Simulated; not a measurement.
`[CH3][Al]([OH])[O][SiH3]` + `N=C(O)F` → `[CH3][Al]([OH])[OH]` + `N=C(F)O[SiH3]`  (formal exchange of groups at the Al–O bond)

Gas-phase electronic energies from the program, PBE0-D4/def2-TZVP geometries. CCSD(T)/CBS is the MP2 limit (def2-TZVPP, def2-QZVPP) plus CCSD(T) − MP2 in def2-TZVPP, frozen cores. DFT in def2-TZVPP. HSE06 is defined as in plane-wave codes. Each species was taken in one conformer, which may not be the lowest.

Q: Is it downhill or uphill in electronic energy at CCSD(T)/CBS, and by how much? (Best estimate.)

A: The calculation gave: Uphill: ΔE = +0.47 eV.

Q: What do these levels give: B97M-V, HSE06-D4, ωB97M-V, revPBE, BLYP, r2SCAN, PBE0, CAM-B3LYP, LC-ωPBE, HF/def2-SVP, HF/def2-TZVPP, CCSD/def2-TZVPP? (An estimate is asked.)

A: The calculation gave: B97M-V 0.55, HSE06-D4 0.51, ωB97M-V 0.50, revPBE 0.49, BLYP 0.49, r2SCAN 0.51, PBE0 0.51, CAM-B3LYP 0.52, LC-ωPBE 0.52, HF/def2-SVP 0.74, HF/def2-TZVPP 0.62, CCSD/def2-TZVPP 0.52 eV.

Largest T1 diagnostic among the species: 0.013.

From BLYP to BHLYP (50 % exact exchange), in def2-TZVPP and without D4, ΔE moves by +0.06 eV. Leaving LDA and LC-ωPBE aside and taking each functional with its dispersion term where it has one, the values, not all of them listed here, spread over 0.10 eV, from revPBE-D4 to BHLYP-D4.

Wall times of runs on species here (6 to 12 atoms): PBE-D4/def2-TZVPP single point (4 runs), 1.2 to 6 s each; PBE0-D4/def2-TZVP vibrational analysis (4 runs), 36 s to 3.4 min each. They ran on 2 to 4 threads of various Arm Neoverse and Intel Xeon processors. The hosts were shared, so the times are rough. The program was a development build.
